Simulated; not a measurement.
Program: an electronic-structure code.

input.yaml

```yaml
crystal:
  lattice:
    - [0.0, 5.43, 5.43]
    - [5.43, 0.0, 5.43]
    - [5.43, 5.43, 0.0]
  atoms:
    - { symbol: Si, position: [-0.06178057, -0.02029824, 0.00624705] }
    - { symbol: Si, position: [0.07528263, 0.0721614, 0.16767027] }
    - { symbol: Si, position: [-0.08560182, -0.03304398, 0.55750777] }
    - { symbol: Si, position: [0.0613458, 0.10449874, 0.6405399] }
    - { symbol: Si, position: [-0.02292989, 0.44423486, 0.0239315] }
    - { symbol: Si, position: [0.09606264, 0.58436812, 0.13213279] }
    - { symbol: Si, position: [-0.01891517, 0.46903548, 0.50394569] }
    - { symbol: Si, position: [0.06863837, 0.60343952, 0.66544457] }
    - { symbol: Si, position: [0.43614716, -0.02927793, 0.0485824] }
    - { symbol: Si, position: [0.57323301, 0.09423137, 0.17086089] }
    - { symbol: Si, position: [0.42399285, -0.00492551, 0.54675513] }
    - { symbol: Si, position: [0.5395471, 0.1090472, 0.67501262] }
    - { symbol: Si, position: [0.47461719, 0.46992513, 0.0040264] }
    - { symbol: Si, position: [0.60897935, 0.58427988, 0.15143197] }
    - { symbol: Si, position: [0.46780461, 0.47754536, 0.54031208] }
    - { symbol: Si, position: [0.6166999, 0.62430215, 0.61414914] }
    - { symbol: Li, position: [0.20831902, 0.70415581, 0.28289136], spin: 1.0 }
magnetization:
  spin_polarized: true
basis:
  ecutwfc: 420.0
kpoints:
  mp_grid: { grid: [2, 2, 2] }
hamiltonian:
  xc: pbe
  dispersion: d3bj
  pseudopotentials: { kind: paw, paw: { folder: soft_1 } }
scf:
  occupations: { method: fermi_dirac, width: 0.02 }
  lower_state_search: "off"
  max_iter: 95
md:
  timestep: 1.5
  n_steps: 25
  ensemble: nve
  temperature: 1260.0
  initial_velocities: maxwell_boltzmann
  seed: 686706
  temperature_schedule: [{ n_steps: 10, end_temperature: 100.0 }]
```

Command:

```bash
$ dft run input.yaml --threads 1 --pin off --max-ram 3072MiB --backend cpu --events-out ev --progress --plain --runs-dir out
```

What happens when this is run?

The input was rejected before any iteration.

```
Error: invalid value for `md.temperature_schedule`: only applies to ensemble: nvt_langevin, nvt_nose_hoover or npt_langevin, whose set-point it moves — drop it or switch ensemble
```

Cost: the PBE-D3(BJ) dynamics run behind this (17 atoms in its input) lasted 0.05 s of wall time on one thread of Arm Neoverse V1, with a peak memory of 0.057 GiB. The host was shared, and the program was a development build.
